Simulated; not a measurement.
The numbers below are computed, except where a source is named.
Ionisation ladder of dubnium, from Db I to Db XIV. Each ion is in the ground configuration listed by NIST, and IE = E(next ion) - E(this ion). Level of theory: Dirac Kohn-Sham, PBE, spin-unpolarised, spherical densities, finite nucleus; open shells fill j = l - 1/2 first; Fermi nuclear charge, rms radius 5.96 fm (estimated from 0.836 A^(1/3) + 0.57 fm) (a radial shooting solver on a logarithmic mesh with Libxc functionals).

Db I: configuration [Rn] 5f14 6d3 7s2; E (hartree) -39719.2598; IE, Delta-SCF (eV) 7.053; -e(HOMO) (eV) 3.213; HOMO 6d3/2; <r> HOMO (bohr) 2.47; IE, NIST (eV) 6.8; kind theory; error (eV) +0.253
Db II: configuration [Rn] 5f14 6d2 7s2; E (hartree) -39719.0007; IE, Delta-SCF (eV) 16.769; -e(HOMO) (eV) 11.186; HOMO 6d3/2; <r> HOMO (bohr) 2.22; IE, NIST (eV) 14; kind theory; error (eV) +2.769
Db III: configuration [Rn] 5f14 6d2 7s1; E (hartree) -39718.3844; IE, Delta-SCF (eV) 24.287; -e(HOMO) (eV) 19.255; HOMO 6d3/2; <r> HOMO (bohr) 2.10; IE, NIST (eV) 23; kind theory; error (eV) +1.187
Db IV: configuration [Rn] 5f14 6d2; E (hartree) -39717.4919; IE, Delta-SCF (eV) 33.423; -e(HOMO) (eV) 27.994; HOMO 6d3/2; <r> HOMO (bohr) 2.02; IE, NIST (eV) 33; kind theory; error (eV) +0.423
Db V: configuration [Rn] 5f14 6d1; E (hartree) -39716.2636; IE, Delta-SCF (eV) 44.821; -e(HOMO) (eV) 38.994; HOMO 6d3/2; <r> HOMO (bohr) 1.91; IE, NIST (eV) 43; kind theory; error (eV) +1.821
Db VI: configuration [Rn] 5f14; E (hartree) -39714.6165; IE, Delta-SCF (eV) 84.764; -e(HOMO) (eV) 74.672; HOMO 5f7/2; <r> HOMO (bohr) 0.901; IE, NIST (eV) 86; kind theory; error (eV) -1.236
Db VII: configuration [Rn] 5f13; E (hartree) -39711.5014; IE, Delta-SCF (eV) 105.65; -e(HOMO) (eV) 95.037; HOMO 5f7/2; <r> HOMO (bohr) 0.879; IE, NIST (eV) 99; kind theory; error (eV) +6.8
Db VIII: configuration [Rn] 5f12; E (hartree) -39707.6188; IE, Delta-SCF (eV) 127.53; -e(HOMO) (eV) 116.43; HOMO 5f7/2; <r> HOMO (bohr) 0.860; IE, NIST (eV) 126; kind theory; error (eV) +1.5
Db IX: configuration [Rn] 5f11; E (hartree) -39702.9322; IE, Delta-SCF (eV) 150.31; -e(HOMO) (eV) 136.00; HOMO 6p3/2; <r> HOMO (bohr) 1.32; IE, NIST (eV) 145; kind theory; error (eV) +5.2
Db X: configuration [Rn] 5f10; E (hartree) -39697.4083; IE, Delta-SCF (eV) 173.95; -e(HOMO) (eV) 154.81; HOMO 6p3/2; <r> HOMO (bohr) 1.29; IE, NIST (eV) 172; kind theory; error (eV) +1.9
Db XI: configuration [Rn] 5f9; E (hartree) -39691.0159; IE, Delta-SCF (eV) 198.38; -e(HOMO) (eV) 174.20; HOMO 6p3/2; <r> HOMO (bohr) 1.27; IE, NIST (eV) 196; kind theory; error (eV) +2.4
Db XII: configuration [Rn] 5f8; E (hartree) -39683.7256; IE, Delta-SCF (eV) 223.57; -e(HOMO) (eV) 194.15; HOMO 6p3/2; <r> HOMO (bohr) 1.24; IE, NIST (eV) 221; kind theory; error (eV) +2.7
Db XIII: configuration [Rn] 5f7; E (hartree) -39675.5095; IE, Delta-SCF (eV) 249.49; -e(HOMO) (eV) 214.63; HOMO 6p3/2; <r> HOMO (bohr) 1.22; IE, NIST (eV) 254; kind theory; error (eV) -4.5
Db XIV: configuration [Rn] 5f6; E (hartree) -39666.3409; IE, Delta-SCF (eV) 280.80; -e(HOMO) (eV) 235.63; HOMO 6p3/2; <r> HOMO (bohr) 1.19; IE, NIST (eV) 274; kind theory; error (eV) +6.8

Reference values: NIST Atomic Spectra Database (exp. = measured, semi-emp. = semi-empirical, theory = theoretical value adopted there). Errors are taken from the NIST values before rounding. The ionisation energy per charge of the ion left behind rises most, in proportion, at Db VI ([Rn] 5f14), from 8.964 to 14.127 eV. Spin polarisation and multiplet splitting are left out, so open shells lie too high by an amount that depends on their filling.

Beside tabulated values, note that spin-unpolarised runs miss the spin-polarisation part of the exchange energy of open shells.

Timing: 15 timed runs behind this took 0.19 to 0.25 s of wall time each (median 0.2 s), on one thread (processor not recorded).
